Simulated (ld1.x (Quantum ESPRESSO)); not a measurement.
**Scattering properties, PAW potential for Pb (Z = 82)**

lead, PAW, made with ld1.x (Quantum ESPRESSO) 7.5 (LDA (PZ), scalar-relativistic). Core [Kr] 4d10 4f14 5s2, reference 5p6 5d10 6s2 6p2. Waves: 6s (bound): rcut 1.60, rcutus 2.05 bohr; 6s channel at 0.6 Ry: rcut 1.60, rcutus 2.05 bohr; 5p (bound): rcut 1.25, rcutus 1.30 bohr; 6p (bound): rcut 1.25, rcutus 1.30 bohr; 5d (bound): rcut 1.30, rcutus 1.60 bohr; 5d channel at 2.9 Ry: rcut 1.30, rcutus 1.60 bohr. Local part: all-electron potential smoothed inside 1.15 bohr (lloc = -1). Core correction: a·sin(br)/r model core, default radius (ld1.x builds one for every PAW set, though the input has nlcc=.false.). Augmentation charge: PSQ, inside the norm-conserving radii.

The phase is arctan(r·u′/u) with u = r·R(r), unwrapped; energies in Ry, scanned from -8 to 5 Ry. A pole is an energy at which the radial function vanishes at the test radius. The pseudo phase is shifted by a multiple of π to meet the all-electron one at the reference energy, and phase errors are pseudo minus all-electron; the curves can meet again beyond the range given. Levels narrower than the energy grid can be missing from the lists of poles.

```
channel  radius (bohr)  reference energy (Ry)  poles, all-electron  poles, pseudo  unbroken range about the reference energy with phases within 0.05 rad  phase error 1 Ry above the reference energy (rad)
      s           2.25                  -0.91                 1.82           1.82                                                        the whole range                                             +0.000
      p           2.25                  -0.27          -6.26, 4.15    -6.26, 4.15                                                        the whole range                                             +0.000
      d           2.25                  -1.56                -1.18          -1.18                                                        the whole range                                             +0.000
```

Note: ghost state, extra bound levels that the all-electron valence spectrum of the same l lacks: s at -600.6 eV (p, d not tested). A true bound ghost makes a file unfit for plane-wave use. Its overlap operator is not positive definite in a basis up to 400 Ry (lowest eigenvalue p -0.01, d -0.02), so the file is unfit for use: the generalised eigenproblem breaks down once the basis is large enough, and its test numbers describe a broken file.

Phases in the d channel:

| E (Ry) | all-electron | pseudo |
| --- | --- | --- |
| -8.00 | 1.409 | 1.409 |
| -7.52 | 1.403 | 1.403 |
| -7.04 | 1.397 | 1.397 |
| -6.56 | 1.390 | 1.390 |
| -6.08 | 1.381 | 1.381 |
| -5.60 | 1.372 | 1.372 |
| -5.12 | 1.360 | 1.360 |
| -4.64 | 1.346 | 1.346 |
| -4.16 | 1.328 | 1.328 |
| -3.68 | 1.304 | 1.304 |
| -3.20 | 1.267 | 1.267 |
| -2.72 | 1.200 | 1.200 |
| -2.24 | 1.018 | 1.018 |
| -1.76 | -0.440 | -0.440 |
| -1.28 | -1.519 | -1.519 |
| -0.80 | -1.680 | -1.680 |
| -0.32 | -1.757 | -1.757 |
| 0.16 | -1.817 | -1.817 |
| 0.64 | -1.881 | -1.881 |
| 1.12 | -1.961 | -1.961 |
| 1.60 | -2.079 | -2.079 |
| 2.08 | -2.283 | -2.283 |
| 2.56 | -2.685 | -2.685 |
| 3.04 | -3.373 | -3.373 |
| 3.52 | -3.954 | -3.954 |
| 4.00 | -4.251 | -4.250 |
| 4.48 | -4.406 | -4.406 |
| 4.96 | -4.499 | -4.499 |

Timing: the calculation behind this took 3.9 s (wall time) on one thread (processor not recorded).
